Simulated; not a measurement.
Reactions of CH8Si2Te (`C[SiH2][SiH2][TeH]`).

Computed with an electronic-structure code on PBE0-D4/def2-TZVP structures; ΔE is electronic, products minus reactants. CBS: MP2 limit from def2 TZ/QZ plus the TZ coupled-cluster correction, frozen cores. This one scheme is used for every species, atoms too. For atomizations the MP2-based limit and the directly extrapolated one differ by several kJ/mol either way, and by 10 to 25 for some Ge, Se and Sn compounds, so smaller differences from it don't rank the levels. Functionals use def2-TZVPP. Open shells (•) are unrestricted, without spin–orbit coupling. Spin–orbit coupling would lower the free atoms: a little for C, Si; strongly for Te. Elements past krypton have def2 core potentials. For As, Ge, Se, Sn, Te outer-core shells are correlated without core-valence functions, so the limit isn't a true one: a few kJ/mol of doubt a bond, and 10 to 20 or more in all where bonds break to atoms. Scalar relativity is left out up to krypton. Each species was taken in one conformer, which may not be the lowest.

```json
{"reaction": "`C[SiH2][SiH2][TeH]` + H₂Se → `[SeH][SiH2][TeH]` + `C[SiH3]`", "CCSD(T)/CBS(def2) (kJ/mol)": "-55"}
{"reaction": "`C[SiH2][SiH2][TeH]` + HCl → `C[SiH2][SiH2]Cl` + H₂Te", "CCSD(T)/CBS(def2) (kJ/mol)": "-21"}
{"reaction": "`C[SiH2][SiH2][TeH]` + `BN[SiH3]` → `BN([SiH3])[SiH2]C` + `[SiH3][TeH]`", "CCSD(T)/CBS(def2) (kJ/mol)": "-38"}
{"reaction": "`C[SiH2][SiH2][TeH]` → C• + 8 H• + 2 Si• + Te•", "CCSD(T)/CBS(def2) (kJ/mol)": "?"}
{"reaction": "`C[SiH2][SiH2][TeH]` + `[OH][Ge]([OH])([F])[Cl]` → `C[O][Ge]([OH])([F])[Cl]` + `[SiH3][SiH2][TeH]`", "CCSD(T)/CBS(def2) (kJ/mol)": "99"}
{"reaction": "`C[SiH2][SiH2][TeH]` + arsine → `C[SiH2][SiH2][AsH2]` + H₂Te", "CCSD(T)/CBS(def2) (kJ/mol)": "?"}
{"reaction": "`C[SiH2][SiH2][TeH]` + H₂ → `[SiH3][SiH2][TeH]` + CH₄", "CCSD(T)/CBS(def2) (kJ/mol)": "-23"}
{"reaction": "`C[SiH2][SiH2][TeH]` → `C[SiH]` + `[SiH3][TeH]`", "CCSD(T)/CBS(def2) (kJ/mol)": "245"}
{"reaction": "`C[SiH2][SiH2][TeH]` + `[SH][Sn][SH]` → `C[S][Sn][SH]` + `[SiH3][SiH2][TeH]`", "CCSD(T)/CBS(def2) (kJ/mol)": "?"}
{"reaction": "`C[SiH2][SiH2][TeH]` + `N[SiH3]` → `C[SiH2]N[SiH3]` + `[SiH3][TeH]`", "CCSD(T)/CBS(def2) (kJ/mol)": "-50"}
```

Task: Fill in the missing values. (Best estimate.)

Result: The calculation gave: `C[SiH2][SiH2][TeH]` → C• + 8 H• + 2 Si• + Te•: +3720.1 kJ/mol; `C[SiH2][SiH2][TeH]` + arsine → `C[SiH2][SiH2][AsH2]` + H₂Te: +35.2 kJ/mol; `C[SiH2][SiH2][TeH]` + `[SH][Sn][SH]` → `C[S][Sn][SH]` + `[SiH3][SiH2][TeH]`: +55.6 kJ/mol.

Largest T1 diagnostic: 0.016, for `[SH][Sn][SH]`.

Wall times of runs on species here (2 to 15 atoms): PBE0-D4/def2-TZVPP single point (22 runs), 0.05 to 8.5 s each on 2 to 4 threads, plus one NVIDIA H100 GPU for one of the runs; CCSD(T)/def2-TZVPP single point (22 runs), 0.1 s to 5 min each on 2 to 4 threads, plus one NVIDIA H100 GPU for 6 of the runs; PBE0-D4/def2-TZVP relaxation (22 runs), 0.15 to 72 s each on 2 to 4 threads, plus one NVIDIA H100 GPU for 4 of the runs; PBE0-D4/def2-TZVP vibrational analysis (17 runs), 0.15 s to 7.8 min each on 2 to 4 threads, plus one NVIDIA H100 GPU for one of the runs. They ran on various AMD EPYC, Arm Neoverse and Intel Xeon processors (where recorded). Some hosts and some GPUs were shared, and the program was a development build.
